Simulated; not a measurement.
Tl3+, configuration [Kr] 4d10 4f14 5s2 5p5.75 5d10 6d0.25 (fractional occupations, a model configuration).

All-electron calculation, Dirac Kohn-Sham, PBEsol, spin-unpolarised, spherical densities, finite nucleus; open shells are shared between the two j in proportion to 2j + 1; Fermi nuclear charge, rms radius 5.4759 fm. Program: a radial shooting solver on a logarithmic mesh with Libxc functionals.

Energy parts (eV):
total: -551713.89
kinetic: 638664.44
electron-nucleus: -1391253.45
Hartree: 211088.78
exchange-correlation: -10213.66

Orbitals (lengths in bohr, moments of r in powers of bohr; r(90%) holds 90 % of the orbital's charge):
orbital     occ.  eigenvalue (eV)  r(90%)      <r>      <r^2>
1s1/2          2        -85436.25  0.0299  0.01633  0.0003693
2s1/2          2        -15227.17   0.107  0.06809   0.005553
2p1/2          2        -14624.94  0.0934  0.05590   0.003913
2p3/2          4        -12560.60   0.105  0.06469   0.005096
3s1/2          2        -3658.704   0.261   0.1771    0.03601
3p1/2          2        -3385.617   0.252   0.1674    0.03274
3p3/2          4        -2926.745   0.275   0.1835    0.03911
3d3/2          4        -2473.529   0.248   0.1595    0.02988
3d5/2          6        -2375.488   0.255   0.1644    0.03160
4s1/2          2        -841.2839   0.562   0.3917     0.1733
4p1/2          2        -723.4096   0.571   0.3932     0.1761
4p3/2          4        -611.7427   0.620   0.4276     0.2078
4d3/2          4        -418.7412   0.646   0.4334     0.2171
4d5/2          6        -397.9006   0.662   0.4445     0.2282
4f5/2          6        -148.6581   0.740   0.4643     0.2591
4f7/2          8        -144.0546   0.750   0.4708     0.2664
5s1/2          2        -162.6101    1.25   0.8767     0.8618
5p1/2    1.91667        -122.8944    1.36   0.9391     0.9949
5p3/2    3.83333        -102.4804    1.49    1.031      1.200
5d3/2          4         -47.8561    1.96    1.303      1.959
5d5/2          6         -45.4890    2.03    1.346      2.091
6d3/2        0.1         -14.6722    5.59    3.875      16.83
6d5/2       0.15         -14.4161    5.69    3.952      17.49

The highest occupied level is 6d5/2 at -14.416 eV. The density falls to 0.001 e/bohr^3 at r = 3.42 bohr.

The run behind this needed 0.23 s of wall time on one thread (processor not recorded).
